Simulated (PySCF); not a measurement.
Species: C₅H₁₃OSi (doublet state).
Structure used (GFN2-xTB), in Å, numbered top down from 1:
```
atom  x, y, z in Å
C1     3.9814    0.6687   -0.2262
C2     2.9804   -0.4130   -0.3566
O3     1.6834   -0.1084   -0.1985
Si4    0.3099   -0.9266   -0.5030
C5    -1.0430    0.2422    0.1121
C6    -2.4323   -0.3340   -0.1313
C7    -3.5326    0.5708    0.4117
H8     4.2460    1.1008   -1.1997
H9     3.5778    1.4655    0.3942
H10    4.9006    0.2900    0.2205
H11    3.2297   -1.3641   -0.7960
H12    0.1983   -1.2184   -1.9392
H13    0.2952   -2.2079    0.2172
H14   -0.9219    0.4319    1.1805
H15   -0.9713    1.2129   -0.3821
H16   -2.5797   -0.4810   -1.2033
H17   -2.5056   -1.3156    0.3414
H18   -3.4851    1.5510   -0.0583
H19   -3.4220    0.7020    1.4864
H20   -4.5142    0.1436    0.2175
```

The hyperfine couplings belong to this conformer and change with its torsions.

As a line formula: `C[CH]O[SiH2]CCC` [radical].

Computed with UKS B3LYP, pcH-1 on C H O Si, non-relativistic, mean-field spin-orbit, GIAO in PySCF 2.14.0. Geometry: GFN2-xTB, one conformer, isolated molecule. Couplings are sensitive to structure, and on GFN2-xTB geometries they can be far from those on DFT ones. Stability of the SCF solution: not tested.

**Question.** The isotropic 13C couplings are +112.0, -30.0, -1.2 MHz. Assign them to C1; C2; C5.

**Answer.** 
```
site  a_iso (MHz)  ρ(0) (bohr⁻³)                 position  distance from C2 (Å)  spin population  largest |T| (MHz)
  C1        -30.0        -0.0267           1 bond from C2                  1.48            -0.08                2.4
  C2       +112.0        +0.0997  largest spin population                  0.00            +0.94              160.6
  C5         -1.2        -0.0011          3 bonds from C2                  4.10             0.00                0.5
```

ρ(0) is the spin density at the nucleus and T the dipolar tensor; a_iso includes a spin–orbit part; entries for several nuclei are means. The Mulliken spin populations are largest on C2 (+0.94), O3 (+0.08), C1 (-0.08) and H8 (+0.06). No atom but C2 exceeds +0.15. The positive populations add up to 1.13 and the negative ones to -0.13, together 2S = 1. The angles at C2 add up to 358.4°, so it is nearly planar; its axial dipolar tensor and the negative coupling of its proton fit spin in a p orbital normal to that plane.

Examples of negative spin density at the nucleus (bohr⁻³): C1 (-0.0267), H11 (-0.0131) and C5 (-0.0011).

Nuclei that the bonding pattern makes equivalent are averaged, as if the motion that swaps them (rotation, inversion, ring flip) were fast. The three 1H nuclei of mean +68.8 MHz run from 17.9 to 136.7 MHz in the frozen geometry.

Timing: the PySCF run behind this (20 atoms in its input) took 88 s of wall time on one thread of Arm Neoverse V2, with a peak memory of 1 GiB. The host was shared with other jobs, which can slow a run.
